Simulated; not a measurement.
Pulling on the B1–H3 bond in aminoborane (SMILES BN) (multiplicity 1 held, fragments rigid). Energies count from the point at 1.193 Å.
Geometry at that point (charge 0, multiplicity 1):
```xyz
6

B     -0.77598     0.04477    -0.00303
N      0.60928    -0.03515     0.00238
H     -1.41382    -0.96287    -0.03106
H     -1.29389     1.11910     0.02047
H      1.20971     0.77280     0.02532
H      1.11297    -0.90681    -0.01625
```

Restricted levels (R-, RO-) in cc, def2 and unpolarised 6-31G sets keep to the state of the molecule at rest. Active spaces are followed from a long bond inwards. Levels need not reach the same state.

Cores are frozen in the correlated methods.

Codes used: the program with Gaussian orbitals. Values without a source in brackets are computed.

R-PBE/cc-pVTZ gives 128.06 kcal/mol for the energy at R = 3.817 Å.

Task: Where do these levels fall relative to PBE: R-r2SCAN/cc-pVTZ, R-wB97X-V/cc-pVTZ, R-MP2/cc-pVTZ, R-CCSD(T)/cc-pVTZ, SC-NEVPT2 on CASSCF(2,2)/cc-pVTZ, FIC-MRCISD+Q on CASSCF(2,2)/cc-pVTZ.

Result: R-r2SCAN/cc-pVTZ 7.76; R-wB97X-V/cc-pVTZ 28.87; R-MP2/cc-pVTZ 18.39; R-CCSD(T)/cc-pVTZ -29.59; SC-NEVPT2 on CASSCF(2,2)/cc-pVTZ -21.47; FIC-MRCISD+Q on CASSCF(2,2)/cc-pVTZ -18.20 kcal/mol. 3 of 6 lie above PBE; the widest gap is to R-CCSD(T)/cc-pVTZ. With the bond this far stretched, restricted CCSD(T) breaks down and falls below both multireference levels, while the restricted functionals (PBE included) and MP2 end too high: these are failures of the methods on a closed-shell determinant, not the bond's true energy.

Doubts at one or more of the structures used: a restricted determinant that unrestricted orbitals would lower (R-PBE/cc-pVTZ, R-r2SCAN/cc-pVTZ, R-wB97X-V/cc-pVTZ, R-MP2/cc-pVTZ, R-CCSD(T)/cc-pVTZ); other coupled-cluster roots lie near (R-CCSD(T)/cc-pVTZ); T1 above 0.05 (R-CCSD(T)/cc-pVTZ).
